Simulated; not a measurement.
Program: an electronic-structure code.

Input:

```yaml
crystal:
  periodic: [false, false, false]
  atoms:
    - { symbol: Ga, position_ang: [0.280778, -0.254221, 0.541985] }
    - { symbol: H, position_ang: [-0.242384, -0.596069, 1.988035] }
    - { symbol: C, position_ang: [2.148717, 0.071246, -0.003524] }
    - { symbol: H, position_ang: [2.751211, -0.831246, 0.128898] }
    - { symbol: H, position_ang: [2.197634, 0.367267, -1.052221] }
    - { symbol: H, position_ang: [2.605017, 0.856854, 0.603824] }
    - { symbol: O, position_ang: [-0.934526, -0.155441, -0.756724] }
    - { symbol: H, position_ang: [-1.846647, -0.305189, -0.569571] }
basis:
  gaussian: { orbitals: def2-SVP }
hamiltonian:
  xc: hf
neb:
  order_check: false
  images: 9
  f_tol: 0.03
  max_iterations: 8
  initial_path: linear
  final_atoms:
    - { symbol: Ga, position_ang: [-2.92307051, 0.26645775, 0.01483533] }
    - { symbol: H, position_ang: [2.58513382, -0.05479151, 1.55742232] }
    - { symbol: C, position_ang: [2.42570951, 0.0333471, 0.48250818] }
    - { symbol: H, position_ang: [1.36008285, -0.02799509, 0.26502122] }
    - { symbol: H, position_ang: [2.81557412, 0.99156108, 0.13837847] }
    - { symbol: H, position_ang: [2.95419881, -0.77373203, -0.02652673] }
    - { symbol: O, position_ang: [-1.30570811, -0.33944224, -0.45849044] }
    - { symbol: H, position_ang: [-0.95212049, -0.94220405, -1.09244636] }
  optimiser: bfgs
```

Run as:

```bash
$ dft run input.yaml --threads 1 --pin off --max-ram 2048MiB --backend cpu --events-out ev --progress --plain --runs-dir out
```

Q: Does this input run?

A: The program refused the input.

```
Error: YAML parse error: error: line 31 column 14: unknown variant `bfgs`, expected one of quadratic_models, fire, lbfgs
  --> <input>:31:14
   |
29 |     - { symbol: O, position_ang: [-1.30570811, -0.33944224, -0.45849044] }
30 |     - { symbol: H, position_ang: [-0.95212049, -0.94220405, -1.09244636] }
31 |   optimiser: bfgs
   |              ^ unknown variant `bfgs`, expected one of quadratic_models, fire, lbfgs
```

The run behind this (8 atoms in its input) lasted 0.02 s of wall time on one thread of Arm Neoverse V2. The host was shared, so the time is rough. The program was a development build.
